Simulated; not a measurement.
Species: Bi79+. Configuration: [He] 2s2 (the NIST ground configuration). Calculated with a radial shooting solver on a logarithmic mesh with Libxc functionals: Dirac Kohn-Sham, PBE, spin-unpolarised, spherical densities, point nucleus.

Unscreened Slater integrals over Kohn-Sham orbitals (hartree). Large and small components are both included. Empty in this configuration: 2p1/2.

\begin{tabular}{lr}
integral & value \\ \hline
F0(2s1/2,2s1/2) & 14.370 \\
F0(2s1/2,1s1/2) & 20.905 \\
G0(2s1/2,1s1/2) & 2.6786 \\
F0(2s1/2,2p1/2) & 15.650 \\
G1(2s1/2,2p1/2) & 7.8309 \\
F0(1s1/2,1s1/2) & 60.721 \\
F0(1s1/2,2p1/2) & 24.776 \\
G1(1s1/2,2p1/2) & 4.2315 \\
F0(2p1/2,2p1/2) & 17.827 \\
\end{tabular}

Cost: the calculation behind this took 0.04 s of wall time on one thread (processor not recorded).
